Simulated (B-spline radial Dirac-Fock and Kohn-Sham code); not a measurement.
## Ionisation of each subshell: Po²²⁺

System: Po²²⁺, configuration 1s2 2s2 2p6 3s2 3p6 3d10 4s2 4p6 4d10 4f14 5s2; nuclear rms radius 5.5628 fm (A = 209).

The computed values come from a radial B-spline solver: Dirac-Fock energy differences between relaxed states, corrected for Breit and QED terms. No correlation. Energies are counted from the vacuum level.

All terms are in eV, carry their sign (relaxation lowers the binding energy) and add up to the binding energy; ⟨r⟩ is the mean radius of the orbital in the initial state.

```tsv
subshell	−ε (Koopmans)	relaxation	Gaunt	retardation	self-energy	vacuum polarisation	binding energy	⟨r⟩ (bohr)
1s	94293.3	-84.30	-386.91	36.48	-238.41	52.55	93672.8	0.016
2s	17618.8	-46.27	-44.98	3.36	-36.78	7.70	17501.8	0.065
2p1/2	16928.5	-51.32	-76.60	7.81	-1.76	0.61	16807.2	0.053
2p3/2	14467.0	-46.91	-50.66	11.45	-3.16	-0.25	14377.5	0.062
3s	4750.6	-21.94	-8.75	0.65	-8.60	1.77	4713.7	0.168
3p1/2	4439.8	-23.22	-15.00	1.33	-0.62	0.15	4402.5	0.159
3p3/2	3879.0	-20.88	-9.60	2.29	-0.82	-0.07	3850.0	0.175
3d3/2	3379.2	-23.98	-6.85	0.68	0.58	-0.08	3349.5	0.152
3d5/2	3261.6	-23.17	-4.83	0.74	0.27	-0.08	3234.6	0.157
4s	1539.9	-5.42	-2.16	0.19	-2.22	0.46	1530.7	0.368
4p1/2	1402.1	-5.52	-3.59	0.34	-0.12	0.03	1393.3	0.369
4p3/2	1259.7	-4.47	-2.18	0.57	-0.18	-0.02	1253.4	0.401
4d3/2	1037.5	-4.62	-1.29	0.14	0.16	-0.03	1031.9	0.401
4d5/2	1010.4	-4.29	-0.83	0.15	0.08	-0.02	1005.5	0.411
4f5/2	720.2	-4.70	-0.16	-0.01	0.13	-0.02	715.4	0.407
4f7/2	713.8	-4.52	0.05	-0.01	0.10	-0.02	709.4	0.412
5s	651.6	-0.48	-0.63	0.06	-0.61	0.13	650.0	0.743
```

For the deepest level, K (1s), the Breit terms make up -0.374 % of the binding energy, QED -0.198 % and orbital relaxation -0.090 %.

Spin-orbit splittings: 2p 2429.8 eV, 3p 552.5 eV, 3d 115.0 eV, 4p 139.9 eV, 4d 26.36 eV, 4f 6.05 eV.

Going to the tabulated ground configuration of the next ion removes an electron from O1 (5s), computed at 650.0 eV. NIST lists 670 ± 30 eV as the ionisation energy of this species (theoretical), +19.95 eV from the computed value, within the stated uncertainty.
